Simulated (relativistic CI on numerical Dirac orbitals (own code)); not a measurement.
## Hs⁵⁵⁺: q coefficients and field-shift factors

These numbers are calculated, not measured: Dirac-Coulomb-Breit CI, separate exchange-only KLI orbitals for each configuration, derivatives by finite differences, unscaled Slater integrals, QED left out (own radial code, finite nucleus).

Configurations in the expansion (outside the closed core [Kr] 4d10): 4f7.

With x = (α/α₀)² − 1 an excitation energy changes as ω = ω₀ + qx; K = 2q/ω₀ is the relative enhancement. Terms are leading LS components, so labels can repeat. The field-shift factor is F = δν/δ⟨r²⟩ for the transition from the lowest level.

Lowest level 4f7 4D°_7/2.

```tsv
Level	ω₀ (cm⁻¹)	q (cm⁻¹)	K	F (GHz/fm²)
4f7 6P°_7/2	202108	254500	2.52	71.5
4f7 4H°_9/2	263227	239700	1.82	71.8
4f7 4F°_5/2	264981	246900	1.86	73.3
4f7 4K°_17/2	276467	230100	1.66	71.5
4f7 2H°_11/2	302312	241900	1.6	75
4f7 2F°_7/2	304235	252400	1.66	77.2
4f7 2I°_13/2	309117	237600	1.54	74.7
4f7 4S°_3/2	323200	267500	1.66	81.6
4f7 2G°_9/2	325298	242900	1.49	76.4
4f7 4I°_15/2	336226	244600	1.45	78
4f7 4H°_11/2	360550	248500	1.38	80
4f7 4D°_5/2	367163	259800	1.42	82.6
4f7 4H°_13/2	378836	245200	1.29	80.3
4f7 4F°_7/2	390551	256300	1.31	83.2
4f7 4D°_3/2	405696	273800	1.35	87.9
4f7 4D°_1/2	428356	272300	1.27	88.9
4f7 2G°_9/2	429582	260500	1.21	86.6
4f7 8S°_7/2	446547	484100	2.17	140
4f7 2F°_5/2	494581	312800	1.26	102
4f7 6D°_9/2	495348	489700	1.98	144
4f7 6I°_17/2	505614	483000	1.91	144
4f7 6P°_5/2	516394	488400	1.89	145
4f7 6I°_11/2	518251	490300	1.89	146
```

At this charge energies of transitions that change n are usually good to better than 1 %, and those within a shell (Δn = 0) to a few per cent.
